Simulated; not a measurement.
Th2+, configuration [Rn] 5f1 6d1 (the NIST ground configuration). Method: Dirac Kohn-Sham, PBE, spin-unpolarised, spherical densities, finite nucleus; open shells fill j = l - 1/2 first; Fermi nuclear charge, rms radius 5.7848 fm; computed with a radial shooting solver on a logarithmic mesh with Libxc functionals.

X-ray form factor f0, the Fourier transform of the density (f0(0) = 88):

sin(theta)/lambda (1/angstrom),f0 (electrons)
0.05,86.880
0.1,83.878
0.15,79.784
0.2,75.342
0.25,71.019
0.3,67.026
0.4,60.107
0.5,54.266
0.6,49.162
0.8,40.775
1,34.416
1.25,28.286
1.5,23.464
2,17.165

Timing: the calculation behind this needed 0.24 s on one thread (processor not recorded).
